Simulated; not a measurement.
Caution: the restricted solution is unstable towards spin-unrestricted or complex orbitals, so a lower solution exists and this singlet may not be the ground state. This singlet is an excited state, 0.47 eV above the relaxed triplet at the level frozen-core fic-MRCISD+Q@CASSCF(2e,2o)/cc-pVTZ.

A geometry relaxed with B3LYP-D3(BJ)/def2-TZVP, charge 0, multiplicity 1:

```xyz
3

C     -1.3974     0.0080     0.0000
C     -0.0863    -0.0117     0.0000
S      1.4823    -0.0350     0.0000
```

Problem. Write the SMILES of this molecule.

Solution. `[C]=C=S`
